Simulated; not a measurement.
Reactions of `C=C=C(F)CC`.

Calculated with an electronic-structure code (gas phase, PBE0-D4/def2-TZVP geometries, no zero-point term in ΔE). CBS: MP2 limit from def2 TZ/QZ plus the TZ coupled-cluster correction, frozen cores. This one scheme is used for every species. Each species was taken in one conformer, which may not be the lowest.

| reaction | CCSD(T)/CBS(def2) (kcal/mol) |
| --- | --- |
| `C=C=C(F)CC` + `CCC(O)CC` → `CCCCC(O)CC` + `C=C=CF` | 5.8 |
| `C=C=C(F)CC` + `N[SiH2]F` → `CN[SiH2]F` + `C=C=C(C)F` | ? |
| `C=C=C(F)CC` + H₂O → `C=C=C(O)F` + `CC` | 11.5 |
| `C=C=C(F)CC` + `CSS` → `CCSSC` + `C=C=CF` | 3.4 |
| `C=C=C(F)CC` + `N=CCN` → `C/N=C\CN` + `C=C=C(C)F` | 9.1 |

Problem. Fill in the missing values. (An estimate is asked.)

Solution. The program gave: `C=C=C(F)CC` + `N[SiH2]F` → `CN[SiH2]F` + `C=C=C(C)F`: +9.6 kcal/mol.

Largest T1 diagnostic: 0.013, for `C=C=C(O)F`.

Wall times of runs on species here: PBE0-D4/def2-TZVP vibrational analysis (10 runs), 0.8 s to 3.2 min each. They ran on 2 to 4 threads of various AMD EPYC, Arm Neoverse and Intel Xeon processors (where recorded). Some shared hosts; development build.
